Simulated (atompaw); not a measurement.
# Pseudopotential generation for Pt (Z = 78): PAW (atompaw), LDA (PW92), scalar-relativistic.

| Property | Result |
| --- | --- |
| Element | Pt (Z = 78) |
| Generator | atompaw 4.2.0.5 |
| Type | PAW |
| Functional | LDA (PW92) |
| Relativity | scalar-relativistic |
| Frozen core | [Kr] 4d10 4f14 |
| Valence charge | 18 |
| Reference configuration | 5s2 5p6 5d9 6s0.75 6p0 (charge +0.25) |
| Partial waves | 5s (bound): rc 1.70 bohr; 6s (bound): rc 2.35 bohr; 5p (bound): rc 1.75 bohr; 6p (bound, empty): rc 2.35 bohr; 5d (bound): rc 2.35 bohr; 5d channel at 8.69 Ry: rc 2.35 bohr |
| Local potential | troulliermartins scheme with l = 3 at 0 Ry, radius 1.60 bohr |
| Core correction | smooth core density matched at 1.80 bohr |
| Augmentation charge | sinc compensation charge, radius 2.35 bohr; PAW radius 2.35 bohr; waves and projectors: custom polynom vanderbiltortho |

All-electron outer shells of the reference configuration (LDA (PW92), scalar-relativistic, ld1.x):

| shell | level (eV) | outermost node (bohr) | outermost maximum (bohr) |
| --- | --- | --- | --- |
| 4d | -308.73 | 0.20 | 0.42 |
| 5s | -104.16 | 0.49 | 0.87 |
| 4f | -72.45 | – | 0.38 |
| 5p | -58.26 | 0.53 | 0.98 |
| 5d | -8.33 | 0.57 | 1.26 |
| 6s | -7.71 | 1.14 | 2.35 |
| 6p | -2.31 | 1.36 | 3.38 |

**Question.** Does the generator finish with these settings?

**Answer.** Yes, a potential is produced.

**Question.** Estimate the cutoffs (Ry, on a coarse ladder) from which the occupation-weighted sum of valence levels, in a spherical-Bessel basis at the reference potential, stays within 10 and 1 mRy of its value at 400 Ry.

**Answer.** 40 Ry and 50 Ry.

**Question.** What does a ghost test show?

**Answer.** No extra level below or beside the all-electron valence levels (s, p, d, f tested).

**Question.** Is the overlap operator S = 1 + Σ q|β⟩⟨β| positive definite (Bessel basis up to 400 Ry)?

**Answer.** Yes: its lowest eigenvalue is 0.40 (s channel).

Time and hardware: the atompaw run behind this took 20 s (wall time) on one thread (processor not recorded).
